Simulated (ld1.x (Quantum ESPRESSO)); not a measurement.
**LDA (PZ) TM dataset for V (Z = 23), scalar-relativistic all-electron reference.**

| Property | Result |
| --- | --- |
| Element | vanadium |
| Generator | ld1.x (Quantum ESPRESSO) 7.5 |
| Type | norm-conserving Troullier–Martins (Kleinman–Bylander form) |
| Functional | LDA (PZ) |
| Relativity | scalar-relativistic |
| Frozen core | [Ar] |
| Valence charge | 5 |
| Reference configuration | 3d3 4s1.5 4p0.5 |
| Partial waves | 4p (bound): rc 3.85 bohr; 3d (bound): rc 2.25 bohr; 4f channel at 0.3 Ry: rc 3.95 bohr; 4s (bound): rc 2.00 bohr |
| Local potential | the s channel |
| Core correction | a·sin(br)/r model core inside 1.30 bohr |

All-electron outer shells of the reference configuration (LDA (PZ), scalar-relativistic, ld1.x):

```csv
shell,level (eV),outermost node (bohr),outermost maximum (bohr)
3s,-70.56,0.38,0.82
3p,-44.69,0.35,0.84
3d,-6.07,–,0.88
4s,-5.30,1.17,2.69
4p,-1.89,1.30,3.59
```

Task: Estimate the cutoffs (Ry, on a coarse ladder) from which the occupation-weighted sum of valence levels, in a spherical-Bessel basis at the reference potential, stays within 10 and 1 mRy of its value at 400 Ry.

Result: 50 Ry and 60 Ry.

Task: Does the potential have ghost states?

Result: No extra level below or beside the all-electron valence levels (p, d, f, s tested).

Task: Which valence shell sets the plane-wave cutoff?

Result: 3d: its level needs 50 Ry to come within 1 mRy, against 35 Ry for 4s.

Task: Tests: 3d3 4s2 4p0; 3d3 4s1 4p0; 3d3 4s0 4p0; 3d4 4s0 4p0; 3d3 4s0 4p1; 3d2 4s2 4p0; 3d3 4s1.5 4p0. Which has the largest error in its energy relative to the reference configuration, and how large is it?

Result: 3d4 4s0 4p0, with -165 meV (all-electron minus pseudo) on +5.70 eV.

Run time: the run behind this took 2.2 s of wall time on one thread (processor not recorded).
